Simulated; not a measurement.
```yaml
crystal:
  periodic: [false, false, false]
  atoms:
    - {symbol: C, position_ang: [-1.719950, -0.411636, -0.578101]}
    - {symbol: Al, position_ang: [0.056553, -0.093220, -0.121791]}
    - {symbol: C, position_ang: [1.043167, -1.378866, 0.824712]}
    - {symbol: C, position_ang: [0.783761, 1.706537, -0.020949]}
    - {symbol: F, position_ang: [-0.090064, 2.739225, -0.838639]}
    - {symbol: H, position_ang: [-2.371616, -0.446444, -0.042824]}
    - {symbol: H, position_ang: [-2.228713, 0.585932, -1.224761]}
    - {symbol: H, position_ang: [-1.896590, -1.192574, -1.486821]}
    - {symbol: H, position_ang: [1.979892, -0.901675, 1.423066]}
    - {symbol: H, position_ang: [0.450328, -1.780508, 1.701582]}
    - {symbol: H, position_ang: [1.310537, -2.215630, 0.215315]}
    - {symbol: H, position_ang: [1.649358, 1.701281, -0.680052]}
    - {symbol: H, position_ang: [1.050031, 2.239919, 0.784026]}
basis:
  gaussian: {orbitals: aug-cc-pVTZ}
magnetization: {spin_polarized: true, initial_magnetization: 1}
hamiltonian: {xc: {name: revPBE0}, dispersion: d3bjatm}
```

```sh
$ dft run in.yaml --threads 4 --pin off --events-out ev --progress --plain --max-ram 10444MiB
```

Output, abridged:

```
Error: a molecule whose nuclei and cores have a total charge of 48 cannot have a net charge of 0 together with 1 unpaired electrons
```

In this input the number of unpaired electrons doesn't fit the electron count. The program refused the input.
